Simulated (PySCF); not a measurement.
## How the electrostatic solvation energy scales with the dielectric constant

System: H2BBrO2, singlet, geometry from GFN2-xTB. Level: B3LYP/6-31G* (PySCF). Sums are taken with unrounded values, so a last digit can differ.

IEF-PCM at a fixed geometry gives E(solvent) - E(gas) = -7.38 kcal/mol in water (ε = 78.3553). Other solvents: methanol (ε = 32.613), chloroform (ε = 4.7113).

Problem. Estimate the other solvents by scaling with f(ε) = (ε - 1)/(2ε + 1) (Onsager, for a dipole).

Solution. f = 0.4905 for water; each estimate is -7.38 × f(ε)/0.4905.
| solvent | f(ε) | estimate (kcal/mol) | IEF-PCM run (kcal/mol) |
|---|---|---|---|
| methanol | 0.4774 | -7.19 | -7.17 |
| chloroform | 0.3561 | -5.36 | -5.23 |
The scaling leaves out higher multipoles, the cavity's shape and the solute's polarisation. Cavity and dispersion terms are in neither column.
